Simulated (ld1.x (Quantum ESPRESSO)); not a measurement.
PBE PAW dataset for Sr (Z = 38), scalar-relativistic all-electron reference.

The input file (ld1.x (Quantum ESPRESSO) 7.5):

```
&input
   title='Sr', zed=38., rel=1, dft='PBE', iswitch=3,
   config='[Kr] 4d0 5s1 5p1',
   nld=3, rlderiv=3.95, eminld=-5.0, emaxld=5.0, deld=0.02
 /
 &inputp
   pseudotype=3, lpaw=.true., tm=.true., lloc=-1, rcloc=3.05,
   nlcc=.true., rcore=1.60,
   which_augfun='PSQ', rmatch_augfun_nc=.true.,
   file_pseudopw='Sr.UPF', file_wfcaegen='ae.wfc', file_wfcncgen='nc.wfc', file_beta='beta', file_chi='chi', file_wfcusgen='us.wfc'
 /
6
4S  1  0   2.00   0.00  2.15  2.55  0.0
5S  2  0   1.00   0.00  2.15  2.55  0.0
4P  2  1   6.00   0.00  3.00  3.25  0.0
5P  3  1   1.00   0.00  3.00  3.25  0.0
4D  3  2   0.00   0.00  3.20  3.65  0.0
4D  3  2   0.00   0.30  3.20  3.65  0.0
 &test
   configts(1)='4s2 4p6 4d0 5s1 5p1'
 /
```

Command:

```bash
ld1.x < Sr.in > Sr.out
```

Output (shortened: banner, matrices, multipoles, cross overlaps and the repeated all-electron block are left out):

```
Program LD1 v.7.5
     --------------------------- All-electron run ----------------------------

     Sr
     scalar relativistic calculation

     atomic number is 38.00
     dft =PBE   lsd =0 sic =0 latt =0  beta=0.20 tr2=1.0E-14
     Exchange-correlation= PBE
                           (   1   4   3   4   0   0   0)
     mesh =1221 r(mesh) = 100.72700 a.u. xmin = -7.00 dx = 0.01250
     1 Ry =  13.60569312 eV, c = 137.03599908

     n l     nl                  e(Ry)          e(Ha)          e(eV)
     1 0     1S 1( 2.00)     -1171.4780      -585.7390    -15938.7706
     2 0     2S 1( 2.00)      -158.7116       -79.3558     -2159.3809
     2 1     2P 1( 6.00)      -141.0324       -70.5162     -1918.8432
     3 0     3S 1( 2.00)       -24.6317       -12.3159      -335.1320
     3 1     3P 1( 6.00)       -18.9263        -9.4631      -257.5054
     4 0     4S 1( 2.00)        -3.1034        -1.5517       -42.2236
     4 1     4P 1( 6.00)        -1.7726        -0.8863       -24.1178
     3 2     3D 1(10.00)        -9.5083        -4.7541      -129.3666
     4 2     4D 1( 0.00)        -0.1595        -0.0798        -2.1706
     5 0     5S 1( 1.00)        -0.3073        -0.1536        -4.1805
     5 1     5P 1( 1.00)        -0.1342        -0.0671        -1.8254

     final scf error:  7.1E-15 reached in  33 iterations

     Etot =   -6358.821266 Ry,   -3179.410633 Ha,  -86516.170764 eV

     Ekin =    6520.884977 Ry,    3260.442488 Ha,   88721.159886 eV
     Encl =  -15310.416009 Ry,   -7655.208005 Ha, -208308.821808 eV
     Eh   =    2640.479080 Ry,    1320.239540 Ha,   35925.548056 eV
     Exc  =    -209.769313 Ry,    -104.884656 Ha,   -2854.056897 eV

     normalization and overlap integrals

     s(1S/1S) =  1.000000  <r> =   0.0392  <r2> =    0.0021  r(max) =   0.0257
     s(2S/2S) =  1.000000  <r> =   0.1725  <r2> =    0.0351  r(max) =   0.1459
     s(2P/2P) =  1.000000  <r> =   0.1504  <r2> =    0.0277  r(max) =   0.1165
     s(3S/3S) =  1.000000  <r> =   0.4920  <r2> =    0.2779  r(max) =   0.4382
     s(3P/3P) =  1.000000  <r> =   0.4985  <r2> =    0.2901  r(max) =   0.4328
     s(4S/4S) =  1.000000  <r> =   1.3560  <r2> =    2.0896  r(max) =   1.1911
     s(4P/4P) =  1.000000  <r> =   1.5627  <r2> =    2.8134  r(max) =   1.3330
     s(3D/3D) =  1.000000  <r> =   0.4983  <r2> =    0.3027  r(max) =   0.3772
     s(4D/4D) =  1.000000  <r> =   3.2213  <r2> =   13.2946  r(max) =   2.0389
     s(5S/5S) =  1.000000  <r> =   4.2481  <r2> =   20.5349  r(max) =   3.6234
     s(5P/5P) =  1.000000  <r> =   5.6742  <r2> =   36.8522  r(max) =   4.7703

     ------------------------ End of All-electron run ------------------------

     --------------------- Generating PAW atomic setup --------------------

      Generating local potential from pseudized AE potential:
      Matching radius rcloc =   3.0500

      Local pseudo, rcloc= 3.042 Estimated cut-off energy=     2.68 Ry

      Computing core charge for nlcc:

       r > 1.61 : true rho core
       r < 1.61 : rho core = a sin(br)/r    a=   0.17  b=   1.78

      Integrated core pseudo-charge :   0.17
      Wfc-us  4S rcutus= 2.553  Estimated cut-off energy=     8.69 Ry
      Wfc-us  5S rcutus= 2.553  Estimated cut-off energy=    17.86 Ry
      Wfc-us  4P rcutus= 3.279  Estimated cut-off energy=     8.25 Ry
      Wfc-us  5P rcutus= 3.279  Estimated cut-off energy=    15.55 Ry
      Wfc-us  4D rcutus= 3.623  Estimated cut-off energy=     8.71 Ry
      Wfc-us  4D rcutus= 3.623  Estimated cut-off energy=    14.66 Ry

     Required augmentation: PSQ   radius:    3.650000

     Q pseudized with Bessel functions
     Expected ecutrho=      79.3544 due to l1=  0   l2=  2

     Estimated PAW energy = -259.963116 Ryd

     ------------------- End of pseudopotential generation -------------------

     Computing logarithmic derivative in   3.93017
     Computing logarithmic derivative in   3.93017
     Computing the partial wave expansion
     R is outside the sphere for l=    0 j= 0.00
     R is outside the sphere for l=    0 j= 0.00
     R is outside the sphere for l=    1 j= 0.00
     R is outside the sphere for l=    1 j= 0.00
     R is outside the sphere for l=    2 j= 0.00
     R is outside the sphere for l=    2 j= 0.00

     ---------------------- Testing the pseudopotential ----------------------

     Sr
     scalar relativistic calculation

     atomic number is 38.00   valence charge is 10.00
     dft = SLA  PW   PBX  PBC   lsd =0 sic =0 latt =0  beta=0.20 tr2=1.0E-14
     mesh =1221 r(mesh) = 100.72700 xmin = -7.00 dx = 0.01250

     n l     nl             e AE (Ry)        e PS (Ry)    De AE-PS (Ry)
     1 0     4S   1( 2.00)       -3.10338       -3.10347        0.00009
     2 1     4P   1( 6.00)       -1.77262       -1.77271        0.00009
     3 2     4D   1( 0.00)       -0.15954       -0.15957        0.00004
     2 0     5S   1( 1.00)       -0.30726       -0.30728        0.00002
     3 1     5P   1( 1.00)       -0.13417       -0.13416       -0.00001

     eps = 3.1E-15  iter =  6

     Etot =   -6358.821266 Ry,   -3179.410633 Ha,  -86516.170764 eV
     Etotps =  -259.963112 Ry,    -129.981556 Ha,   -3536.978328 eV

     Ekin =      93.277056 Ry,      46.638528 Ha,    1269.099001 eV
     Encl =    -190.043359 Ry,     -95.021680 Ha,   -2585.671625 eV
     Ehrt =      46.572513 Ry,      23.286256 Ha,     633.651317 eV
     Ecxc =    -209.769322 Ry,    -104.884661 Ha,   -2854.057021 eV
     (Ecc =      -0.072441 Ry,      -0.036221 Ha,      -0.985613 eV)

     ---------------------- End of pseudopotential test ----------------------
```

The ghost test of this file was not conclusive. Its overlap operator is not positive definite in a basis up to 400 Ry (lowest eigenvalue s -0.75, p -0.32), so the file is unfit for use: the generalised eigenproblem breaks down once the basis is large enough, and its test numbers describe a broken file.

Generation and configuration tests took about 1.1 s on one core of a shared server CPU.

Transferability test of the new file with ld1.x, input:

```
&input
   title='Sr', zed=38., rel=1, dft='PBE', iswitch=2,
   config='[Kr] 4d0 5s1 5p1'
 /
 &test
   file_pseudo='Sr.UPF', nconf=8,
   configts(1)='4s2 4p6 4d0 5s1 5p1',
   configts(2)='4s2 4p6 4d0 5s2 5p0',
   configts(3)='4s2 4p6 4d0 5s1 5p0',
   configts(4)='4s2 4p6 4d0 5s0 5p0',
   configts(5)='4s2 4p6 4d0 5s0 5p2',
   configts(6)='4s2 4p6 4d1 5s0 5p0',
   configts(7)='4s2 4p6 4d0.5 5s1.5 5p0',
   configts(8)='4s1 4p6 4d0 5s2 5p0'
 /
```

```bash
ld1.x < Sr.test.in > Sr.test.out
```

Pseudopotential blocks of its output, shortened (energy terms left out):

```
     ---------------------- Testing the pseudopotential ----------------------

     n l     nl             e AE (Ry)        e PS (Ry)    De AE-PS (Ry)
     1 0     4S   1( 2.00)       -3.10338       -3.10347        0.00009
     2 1     4P   1( 6.00)       -1.77262       -1.77271        0.00009
     3 2     4D   1( 0.00)       -0.15954       -0.15957        0.00004
     2 0     5S   1( 1.00)       -0.30726       -0.30728        0.00002
     3 1     5P   1( 1.00)       -0.13417       -0.13416       -0.00001

     eps = 2.9E-15  iter =  6

     Etot =   -6358.821266 Ry,   -3179.410633 Ha,  -86516.170764 eV
     Etotps =  -259.963112 Ry,    -129.981556 Ha,   -3536.978330 eV

     ---------------------- End of pseudopotential test ----------------------
```

The test run then stopped with an error in new_paw_hamiltonian: “negative rho”.
